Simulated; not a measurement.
Consider the ligand exchange at the Al–C bond: `[AlH2][C@H]1[SiH2][Si@@H]1S` + `BS` → `B[S][AlH2]` + `S[SiH]1C[SiH2]1`.

Isolated molecules relaxed with PBE0-D4/def2-TZVP; ΔE leaves out vibrations. CCSD(T)/CBS is the MP2 limit (def2-TZVPP, def2-QZVPP) plus CCSD(T) − MP2 in def2-TZVPP, frozen cores. This one scheme is used for every species. Functionals use def2-TZVPP. Each species was taken in one conformer, which may not be the lowest.

| level | ΔE (kJ/mol) |
| --- | --- |
| PBE-D4 | -56.7 |
| PBE | -59.9 |
| r2SCAN | -59.1 |
| PBE0 | -61.9 |
| SCS-MP2/def2-TZVPP | -58.3 |
| CCSD(T)/def2-TZVPP | -56.7 |
| MP2/def2-QZVPP | -58.2 |
| CCSD/CBS(def2) | -60.7 |

Task: What does CCSD(T)/CBS give? (Estimate.)

Result: the program gave: -58.5 kJ/mol. The listed levels differ from it by 1.8, -1.4, -0.6, -3.4, 0.2, 1.8, 0.3, -2.2 kJ/mol.

Largest T1 diagnostic among the species: 0.015.

In def2-TZVPP, CCSD(T) changes the Hartree–Fock value by +14.2 kJ/mol (the triples alone add +2.2 kJ/mol) and MP2 changes it by +13.6 kJ/mol. The D4 term adds +5.1 kJ/mol with B3LYP and +3.0 kJ/mol with PBE0; it sums over pairs of atoms, weighted by their polarisabilities, and B3LYP, whose exchange is more repulsive, gets the larger term.

B3LYP here is the variant with VWN-RPA as its local correlation; programs differ in this.

CCSD(T)/CBS has its own doubt, a few kJ/mol and more with outer-core shells, so smaller differences from it don't rank the levels.

Wall times of runs on species here (5 to 12 atoms): PBE-D4/def2-TZVPP single point (4 runs), 0.66 to 3.9 s each on 2 to 4 threads; CCSD(T)/def2-QZVPP single point, 12 s on 2 threads; PBE0-D4/def2-TZVP relaxation (4 runs), 4.1 to 54 s each on 2 to 4 threads; CCSD(T)/def2-TZVPP single point (4 runs), 1.5 s to 4.6 min each on 2 to 4 threads. They ran on various AMD EPYC and Arm Neoverse processors. The hosts were shared with other jobs. The program was a development build.
